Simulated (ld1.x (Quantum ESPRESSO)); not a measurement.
**strontium: PAW pseudisation with LDA (PZ), fully relativistic reference atom.**

```json
{
 "Element": "strontium (Sr)",
 "Generator": "ld1.x (Quantum ESPRESSO) 7.5",
 "Type": "PAW",
 "Functional": "LDA (PZ)",
 "Relativity": "fully relativistic",
 "Frozen core": "[Kr]",
 "Valence charge": "2",
 "Reference configuration": "4d0 5s2 5p0",
 "Partial waves": "5s (bound): rcut 3.00, rcutus 4.10 bohr; 5s channel at 2.1 Ry: rcut 3.00, rcutus 4.10 bohr; 5p (bound, empty): rcut 3.05, rcutus 4.20 bohr; 5p channel at 2.4 Ry: rcut 3.05, rcutus 4.20 bohr; 4d (bound, empty): rcut 2.95, rcutus 3.40 bohr; 4d channel at 2.55 Ry: rcut 2.95, rcutus 3.40 bohr",
 "Local potential": "all-electron potential smoothed inside 2.65 bohr (lloc = -1)",
 "Core correction": "Bessel-smoothed model core inside 1.80 bohr",
 "Augmentation charge": "BESSEL, radius 2.65 bohr"
}
```

Open shells are filled in proportion to 2j + 1 (rel_dist='average').

Does this generation succeed?

No. ld1.x (Quantum ESPRESSO) 7.5 stopped with "new_paw_hamiltonian: negative rho": the spherical valence density built from the smooth waves and the augmentation charge turned negative at some radius.

The run behind this lasted 0.19 s of wall time on one thread (processor not recorded).
